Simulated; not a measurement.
Reactions of C2H5NSSi (`C[SiH](S)C#N`).

Isolated molecules relaxed with PBE0-D4/def2-TZVP; ΔE leaves out vibrations. CBS: MP2 limit from def2 TZ/QZ plus the TZ coupled-cluster correction, frozen cores. This one scheme is used for every species, atoms too. No spin–orbit coupling; open shells (•) take unrestricted orbitals. Spin–orbit coupling would lower the free atoms: a little for C, S, Si. Each species was taken in one conformer, which may not be the lowest.

Problem. Order these by ΔE at CCSD(T)/CBS, lowest first. (Best estimate.)
A. `C[SiH](S)C#N` → acetonitrile + `[SiH]S`
B. `C[SiH](S)C#N` + CH₃SH → `CS[SiH](C)S` + `C#N`
C. `C[SiH](S)C#N` + silanol → `C[SiH](S)O[SiH3]` + `C#N`
D. `C[SiH](S)C#N` → 2 C• + 5 H• + N• + S• + Si•
E. `C[SiH](S)C#N` + CH₃NH₂ → `CN[SiH](C)S` + `C#N`
F. `C[SiH](S)C#N` + H₂O → `C[SiH](O)S` + `C#N`
G. `C[SiH](S)C#N` + CH₄ → `C[SiH](C)C#N` + H₂S
H. `C[SiH](S)C#N` → `[SH]`• + `C[SiH]C#N`•

Solution. C (-80.7 kJ/mol), F (-58.9 kJ/mol), B (-26.2 kJ/mol), E (-14.0 kJ/mol), G (+58.2 kJ/mol), A (+218.6 kJ/mol), H (+393.6 kJ/mol), D (+3853.0 kJ/mol).

Largest T1 diagnostic: 0.022, for `C[SiH]C#N`•.

Wall-clock times of runs on species here (2 to 14 atoms): PBE0-D4/def2-TZVP relaxation (17 runs), 0.6 s to 6.5 min each; PBE0-D4/def2-TZVP vibrational analysis (15 runs), 0.8 s to 4.4 min each. They ran on 2 to 4 threads of various AMD EPYC, Arm Neoverse and Intel Xeon processors (where recorded). Some hosts were shared with other jobs. The program was a development build.
